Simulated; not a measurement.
`[F][Zn][CH2]BCl` + `[CH3][GeH]([SiH3])[Cl]` → `[SiH3][GeH]([Cl])[BH]Cl` + `C[CH2][Zn][F]`  (redistribution)

Isolated molecules relaxed with PBE0-D4/def2-TZVP; ΔE leaves out vibrations. CCSD(T)/CBS adds triple-zeta CCSD(T) − MP2 to the extrapolated MP2 energy (def2 sets, frozen cores). Functionals use def2-TZVPP. For Ge outer-core shells are correlated without core-valence functions, which leaves a few kJ/mol of doubt a bond. Scalar relativity is left out up to krypton. One conformer a species, not always the lowest.

Is it downhill or uphill in electronic energy at CCSD(T)/CBS, and by how much? (Estimate.)

The program gave: Uphill: ΔE = +1.03 eV.

What do these levels give: ωB97X-V, PBE, PBE0, CCSD(T)/def2-TZVPP, MP2/def2-QZVPP, HF/CBS(def2)? (Best estimate.)

The program gave: ωB97X-V 1.03, PBE 0.94, PBE0 1.01, CCSD(T)/def2-TZVPP 1.06, MP2/def2-QZVPP 1.11, HF/CBS(def2) 1.14 eV.

Largest T1 diagnostic among the species: 0.015.

From PBE to PBE0 (25 % exact exchange), in def2-TZVPP and without D4, ΔE moves by +0.07 eV.

Wall-clock times of runs on species here: PBE0-D4/def2-TZVP vibrational analysis (2 runs), 99 s to 3.1 min each. They ran on 4 threads of Arm Neoverse V1. Shared hosts; development build.
